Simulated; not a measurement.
Species: Bk XXI. Configuration: [Xe] 4f14 5d9 (the NIST ground configuration).

Calculated with a radial shooting solver on a logarithmic mesh with Libxc functionals: scalar-relativistic Kohn-Sham, Slater X-alpha with alpha = 0.987, spin-polarised, spherical densities, finite nucleus; open shells are filled with parallel spins first (spin-orbit coupling, left out, can overturn this in heavy ions); Fermi nuclear charge, rms radius 5.82 fm (estimated from 0.836 A^(1/3) + 0.57 fm).

Energy parts (hartree):
| part | energy |
|---|---|
| total | -32127.4724 |
| kinetic | 38656.0130 |
| electron-nucleus | -80672.6835 |
| Hartree | 10601.4075 |
| exchange | -712.2093 |

Orbitals (lengths in bohr, moments of r in powers of bohr):
orbital  occ.  eigenvalue (hartree)       <r^4>
1s up       1             -4886.506   1.464e-07
1s down     1             -4886.506   1.464e-07
2s up       1             -949.4098  0.00001942
2s down     1             -949.3940  0.00001942
2p up       3             -777.7719  0.00001864
2p down     3             -777.7578  0.00001864
3s up       1             -257.1023   0.0006792
3s down     1             -257.0934   0.0006791
3p up       3             -209.9439   0.0008414
3p down     3             -209.9346   0.0008414
3d up       5             -172.2753   0.0006518
3d down     5             -172.2626   0.0006517
4s up       1             -79.92754     0.01314
4s down     1             -79.91178     0.01314
4p up       3             -64.44792     0.01857
4p down     3             -64.43200     0.01856
4d up       5             -50.03042     0.02257
4d down     5             -50.01201     0.02254
4f up       7             -35.21640     0.02278
4f down     7             -35.19763     0.02272
5s up       1             -30.25707      0.1977
5s down     1             -30.19251      0.1973
5p up       3             -25.07889      0.3016
5p down     3             -25.00732      0.3014
5d up       5             -19.83759      0.4639
5d down     4             -19.76425      0.4647

The highest occupied level is 5d down at -537.81 eV. Spin moment in Bohr magnetons: 1. The electron density at the nucleus is 1.056e+07 e/bohr^3 (large components only). For comparison, the ionisation energy in NIST's Atomic Spectra Database is 526 eV (theoretical). In exact Kohn-Sham theory the highest level is minus the ionisation energy, but local and semilocal functionals leave it too shallow, through self-interaction and a potential that decays too fast; potentials with the right tail come closer.

Time and hardware: the run behind this took 0.27 s of wall time on one thread (processor not recorded).
